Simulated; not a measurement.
All-electron atom: Sc II in [Ar] 3d1 4s1.

Calculated with a radial shooting solver on a logarithmic mesh with Libxc functionals: non-relativistic Kohn-Sham, exchange-only LDA, spin-polarised, spherical densities, point nucleus; open shells are filled with parallel spins first.

Energy parts (eV):
total: -20593.854
kinetic: 20593.854
electron-nucleus: -48742.311
Hartree: 8509.642
exchange: -955.039

Orbitals (lengths in bohr, moments of r in powers of bohr; r(max) is where P^2 peaks; r(90%) holds 90 % of the orbital's charge):
| orbital | occ. | eigenvalue (eV) | <r^4> | <1/r> | r(90%) | r(max) |
|---|---|---|---|---|---|---|
| 1s up | 1 | -4363.486 | 0.0001365 | 20.49 | 0.131 | 0.04846 |
| 1s down | 1 | -4363.459 | 0.0001365 | 20.49 | 0.131 | 0.04846 |
| 2s up | 1 | -473.5310 | 0.03595 | 4.235 | 0.540 | 0.2867 |
| 2s down | 1 | -473.2280 | 0.03586 | 4.237 | 0.540 | 0.2866 |
| 2p up | 3 | -392.7423 | 0.02890 | 4.176 | 0.509 | 0.2332 |
| 2p down | 3 | -392.5038 | 0.02881 | 4.178 | 0.509 | 0.2332 |
| 3s up | 1 | -60.1324 | 3.037 | 1.294 | 1.63 | 0.9330 |
| 3s down | 1 | -59.1011 | 2.976 | 1.296 | 1.62 | 0.9325 |
| 3p up | 3 | -39.6194 | 4.743 | 1.169 | 1.82 | 0.9697 |
| 3p down | 3 | -38.5240 | 4.530 | 1.175 | 1.80 | 0.9685 |
| 4s up | 1 | -9.7854 | 251.7 | 0.3874 | 4.94 | 2.932 |
| 3d up | 1 | -9.6663 | 41.11 | 0.7845 | 3.08 | 1.095 |
| 3d down | 0 | -8.0832 | 31.34 | 0.8245 | 2.82 | 1.075 |
| 4s down | 0 | -7.0336 | 315.3 | 0.3828 | 5.21 | 2.882 |
| 4p up | 0 | -6.3747 | 556.5 | 0.3177 | 6.02 | 3.529 |
| 4p down | 0 | -3.8928 | 1178 | 0.2806 | 7.28 | 3.715 |
| 5s up | 0 | -2.8244 | 7423 | 0.1669 | 11.5 | 7.325 |
| 5s down | 0 | -2.1622 | 16160 | 0.1332 | 14.0 | 8.765 |

The highest occupied level is 3d up at -9.666 eV. Summed over all electrons, <r^2> = 30.28 bohr^2, which gives a Langevin (diamagnetic) susceptibility term of -24 x 10^-6 cm^3/mol. The spin density at the nucleus is 2.918 e/bohr^3 (1s 0.031, 2s -0.206, 3s -0.107, 4s 3.200), a Fermi contact field of 153 T.

Time and hardware: the run behind this took 0.15 s (wall time) on one thread (processor not recorded).
